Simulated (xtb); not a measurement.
xtb input (GFN-FF):

```bash
xtb mol.xyz --gfnff --opt tight --chrg 0 --uhf 0
```
mol.xyz:
```
5

F      1.32420062     0.61037118    -0.87704787
Ge     0.00000000     0.00000000     0.00000000
F      0.55760369    -1.08053723     1.19029015
F     -1.05346639    -0.81604079    -1.05809225
F     -0.82833792     1.28620684     0.74484997
```

Output:

```
           -------------------------------------------------
          |                Calculation Setup                |
           -------------------------------------------------

          ==================== Thresholds ====================
          CN  :   150.00000
          rep :   500.00000
          disp:  2500.00000
          HB1 :   250.00000
          HB2 :   450.00000

          Pauling EN used:
          Z : 9  EN :  3.98
          Z :32  EN :  2.01
          electric field strengths (au): 0.000

           -------------------------------------------------
          |           Force Field Initialization            |
           -------------------------------------------------

          distances ...
          ----------------------------------------
          generating topology and atomic info file ...
          pair mat ...
          computing topology distances matrix with Floyd-Warshall algo ...
          making topology EEQ charges ...
          #fragments for EEQ constrain: 1
          ----------------------------------------
          generating topology and atomic info file ...
          pair mat ...
          computing topology distances matrix with Floyd-Warshall algo ...
          making topology EEQ charges ...
          #fragments for EEQ constrain: 1
          rings ...
          # BATM   0
          # H in HB   0

  atom   neighbors  erfCN metchar sp-hybrid imet pi  qest     coordinates
    1  F       1    0.98   0.00         0    0    0  -0.141    2.502377    1.153434   -1.657380
    2  Ge      4    3.49   0.00         3    0    0   0.564    0.000000    0.000000    0.000000
    3  F       1    0.98   0.00         0    0    0  -0.141    1.053718   -2.041919    2.249322
    4  F       1    0.98   0.00         0    0    0  -0.141   -1.990763   -1.542094   -1.999505
    5  F       1    0.98   0.00         0    0    0  -0.141   -1.565332    2.430579    1.407562

          #atoms :   5
          #bonds :   4
          #angl  :   6
          #tors  :   0
          #nmol  :   1
          #optfrag :   1
           -------------------------------------------------
          |                   G F N - F F                   |
          |          A general generic force-field          |
          |                  Version 1.0.3                  |
           -------------------------------------------------
          Number of HB bonds (bound hydrogen)     0
          Number of HB bonds (unbound hydrogen)   0
          Number of XB bonds                      0

 E+G (total)                   0 d,  0 h,  0 min,  0.000 sec
[...]
   *** GEOMETRY OPTIMIZATION CONVERGED AFTER 4 ITERATIONS ***

------------------------------------------------------------------------
 total energy gain   :        -0.0002144 Eh       -0.1346 kcal/mol
 total RMSD          :         0.0199760 a0        0.0106 Å
 total power (kW/mol):        -0.1407573 (step) -838.0680 (real)
------------------------------------------------------------------------

 ANCopt (total)                0 d,  0 h,  0 min,  0.001 sec
 optimizer setup                ...        0 min,  0.000 sec ( 10.091%)
 model hessian                  ...        0 min,  0.000 sec ( 11.622%)
 ANC generation                 ...        0 min,  0.000 sec ( 12.060%)
 coordinate transformation      ...        0 min,  0.000 sec (  2.377%)
 single point calculation       ...        0 min,  0.000 sec ( 14.537%)
 optimization log               ...        0 min,  0.000 sec ( 11.196%)
 hessian update                 ...        0 min,  0.000 sec (  0.961%)
 rational function              ...        0 min,  0.000 sec ( 19.490%)

================
 final structure:
================
5
 xtb: 6.7.1
F            1.33339819101669        0.61461066912218       -0.88313962813527
Ge           0.00000000020849        0.00000000014280        0.00000000012795
F            0.56147666788583       -1.08804237623943        1.19855761296638
F           -1.06078350912641       -0.82170881043934       -1.06544149983126
F           -0.83409134998460        1.29514051741378        0.75002351487220

 Bond Distances (Angstroems)
 ---------------------------
F1-Ge2=1.7134        Ge2-F1=1.7134        Ge2-F3=1.7134        Ge2-F4=1.7134        Ge2-F5=1.7134        F3-Ge2=1.7134
F4-Ge2=1.7134        F5-Ge2=1.7134
 Ge F  Rav=1.7134 sigma=0.0000  Rmin=1.7134  Rmax=1.7134     4

 selected bond angles (degree)
 --------------------
F3-Ge2-F1=109.47               F4-Ge2-F1=109.47               F4-Ge2-F3=109.47               F5-Ge2-F1=109.47
F5-Ge2-F3=109.47               F5-Ge2-F4=109.47

 selected dihedral angles (degree)
 ---------------------------------

           -------------------------------------------------
          |                Final Singlepoint                |
           -------------------------------------------------
         :::::::::::::::::::::::::::::::::::::::::::::::::::::
         ::                     SUMMARY                     ::
         :::::::::::::::::::::::::::::::::::::::::::::::::::::
         :: total energy              -0.327727424316 Eh    ::
         :: gradient norm              0.000067427908 Eh/a0 ::
         ::.................................................::
         :: bond energy               -0.285380171372 Eh    ::
         :: angle energy               0.012087818606 Eh    ::
         :: torsion energy             0.000000000000 Eh    ::
         :: repulsion energy           0.024412356006 Eh    ::
         :: electrostat energy        -0.077593297065 Eh    ::
         :: dispersion energy         -0.001254130491 Eh    ::
         :: HB energy                  0.000000000000 Eh    ::
         :: XB energy                  0.000000000000 Eh    ::
         :: bonded atm energy          0.000000000000 Eh    ::
         :: external energy            0.000000000000 Eh    ::
         :: add. restraining           0.000000000000 Eh    ::
         :: total charge               0.000000000000 e     ::
         :::::::::::::::::::::::::::::::::::::::::::::::::::::

           -------------------------------------------------
          |                Property Printout                |
           -------------------------------------------------

molecular dipole:
                 x           y           z       tot (Debye)
 q only:        0.000       0.000       0.000       0.000
           -------------------------------------------------
          |                Geometry Summary                 |
           -------------------------------------------------

      molecular mass/u    :      148.6211628
   center of mass at/Å    :        0.0000000       0.0000000       0.0000000
  moments of inertia/u·Å² :        0.1487262E+03   0.1487262E+03   0.1487262E+03
rotational constants/cm⁻¹ :        0.1133467E+00   0.1133467E+00   0.1133467E+00

 * 4 selected distances

     #   Z          #   Z                                           value/Å
     1   9 F        2  32 Ge                                      1.7133689
     2  32 Ge       3   9 F                                       1.7133689 (min)
     2  32 Ge       4   9 F                                       1.7133689 (max)
     2  32 Ge       5   9 F                                       1.7133689

 * 1 distinct bonds (by element types)

   Z      Z             #   av. dist./Å        max./Å        min./Å
   9 F   32 Ge          4     1.7133689     1.7133689     1.7133689

optimized geometry written to: xtbopt.xyz

           -------------------------------------------------
          | TOTAL ENERGY               -0.327727424316 Eh   |
          | GRADIENT NORM               0.000067427908 Eh/α |
           -------------------------------------------------
########################################################################
[WARNING] Runtime exception occurred
-1- gfnff_setup: Could not read topology file.
########################################################################

------------------------------------------------------------------------
------------------------------------------------------------------------
Note: The following floating-point exceptions are signalling: IEEE_UNDERFLOW_FLAG IEEE_DENORMAL
normal termination of xtb
 total:
 SCF:
 ANC optimizer:
```
